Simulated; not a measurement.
Saddle point of CH$_{7}$NSSi, closed shell (CH₇NSSi ([CH3][NH][SiH2][SH]) → CH₅NSi ([CH3][N][SiH2]) + H₂S; bonds formed: S2–H5; bonds broken: Si1–S2, N3–H5), PBE0-D4/def2-TZVP structure:

```tsv
atom	x (Å)	y (Å)	z (Å)
Si1	-0.2970	-1.0146	-0.8097
S2	1.8994	-1.5443	0.3125
N3	-0.0598	0.5493	-0.5340
C4	-0.6812	1.5613	0.2647
H5	1.5041	-0.2004	0.0015
H6	-1.3050	-1.9007	-0.1483
H7	0.1478	-1.6030	-2.0933
H8	1.3410	-1.4469	1.5304
H9	-1.6030	1.2363	0.7687
H10	-0.9430	2.4373	-0.3417
H11	-0.0035	1.9258	1.0492
```

Energies are electronic, without zero-point energy. Barriers and step energies count from the start structure reached by relaxing down the imaginary mode; all methods use the PBE0-D4 structures, on which another method's saddle can fall below an end. Computed with an electronic-structure code (basis: def2-TZVPP, with def2-QZVPP for the basis limit); correlated methods freeze the cores. B3LYP uses VWN-RPA correlation. Extrapolation: Hartree–Fock as exp(−7.88 √X), correlation as X^−2.97.

| method | barrier (eV) | step energy (eV) |
| --- | --- | --- |
| SPW92 | 2.651 | 2.669 |
| PBE-D4 | 2.686 | 2.525 |
| BLYP-D4 | 2.683 | 2.388 |
| r2SCAN-D4 | 2.903 | 2.703 |
| B97M-V | 3.019 | 2.739 |
| PBE0-D4 | 2.987 | 2.780 |
| B3LYP-D4 | 2.938 | 2.619 |
| r2SCAN0-D4 | ? | 2.876 |
| BHLYP-D4 | 3.269 | 2.889 |
| CAM-B3LYP-D4 | ? | 2.771 |
| wB97X-V | 3.163 | 2.861 |
| wB97M-V | 3.076 | 2.778 |
| B2PLYP | 2.997 | 2.681 |
| PBE-QIDH | 3.139 | 2.903 |
| RPA on PBE | 2.984 | 2.635 |
| HF | ? | 3.092 |
| MP2 | 3.019 | 2.759 |
| CCSD | 3.207 | 2.832 |
| CCSD(T) | 3.071 | 2.749 |

Question: Fill in the withheld barriers. (To be estimated.)

Answer: By the calculation: HF 3.686; CAM-B3LYP-D4 3.096; r2SCAN0-D4 3.107 eV. Each is the energy of the saddle less that of the start structure, by the same method.

For comparison, the barrier by CCSD(T) at an estimated basis limit (MP2 extrapolated from triple and quadruple zeta, plus CCSD(T) − MP2 in triple zeta) is 3.073 eV.

T1 diagnostic: at most 0.017.

Labels in which every atom is bracketed show which atoms are joined, not bond orders.

For scale, one of the runs: CCSD(T)/def2-TZVPP, 244 basis functions, launched by `dft run in.yaml --threads 4 --pin off --events-out ev --progress --plain --max-ram 9574MiB`. The run took 99 s on 4 CPU threads of an Arm Neoverse V2 (shared host), with 4.6 GiB of host memory at its peak.
